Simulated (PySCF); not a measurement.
**Diatomic cations of Cl with the halogens**

PBE0 with double-zeta basis sets in PySCF, for the lowest determinant that a PBE0 search found; no spin–orbit coupling. De refers to high-spin ground-configuration atoms (the charge goes to the atom of lower measured ionisation energy or higher electron affinity, which is not always the lowest computed limit). A positive dipole points towards Cl; it is taken about the centre of mass and depends on that origin.

```csv
M,basis,charged atom,state (unpaired electrons),Re (Å),ωe (cm⁻¹),De (eV),μ (D)
F,def2-SVPD,Cl+,doublet (π ↑),1.554,958,2.72,1.84
Cl,jorge-DZP-DKH,Cl+,doublet (π ↑),1.921,653,3.76,n/a
Br,cc-pVDZ-PP/cc-pV(D+d)Z,Br+,doublet (π ↑),2.056,516,3.08,0.42
I,def2-SVP,I+,doublet (π ↑),2.272,437,2.50,-0.38
At,def2-SVP,At+,doublet (π ↑),2.378,399,n/a,-0.51
```

The shortest bond is that of ClF⁺ (1.554 Å), the longest that of AtCl⁺ (2.378 Å).

The rows differ in basis set, which adds steps of its own.

Down a group the atoms grow and get heavier, so bonds lengthen and wavenumbers fall; this series shows no clear exception.

These are scalar-relativistic numbers at best; spin–orbit coupling would shift them, the dissociation energy most. For an ion De counts to the pair picked by the measured ionisation energies or electron affinities, which need not be the lowest pair at this level. States were picked by a PBE0 search and need not be the measured ground states.
